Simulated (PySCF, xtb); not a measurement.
B(Cl)(Me)(OSiH3) (CH6BClOSi), SMILES B(Cl)(C)O[SiH3].

Geometry: r2SCAN-D4/def2-SVP. This is a generated structure with no PubChem entry under its InChIKey; it may be hypothetical. Other conformers were not sampled.

Computed with IEF-PCM-M06-2X/def2-SVP run with PySCF 2.14.0.

The values are the electrostatic part of the solvation free energy, E(continuum) − E(gas) at the gas-phase geometry, in a cavity of scaled van der Waals radii (PySCF's table); cavitation and dispersion terms are not included. In vacuum the orbital gap is 10.94 eV. The dipole moment in vacuum is 2.50 D.

Computed values in water (ε = 78.36), diethylether (ε = 4.24), ethylethanoate (ε = 5.99):
| solvent | ε | ΔG(elec) (kcal/mol) | dipole (D) | gap (eV) |
|---|---|---|---|---|
| water | 78.36 | -2.6 | 3.12 | 11.17 |
| diethylether | 4.24 | -1.7 | 2.92 | 11.12 |
| ethylethanoate | 5.99 | -2.0 | 2.97 | 11.13 |

For comparison, GFN2-xTB/ALPB(water) (xtb, at the GFN2-xTB geometry, all terms of that model) gives -0.9 kcal/mol.
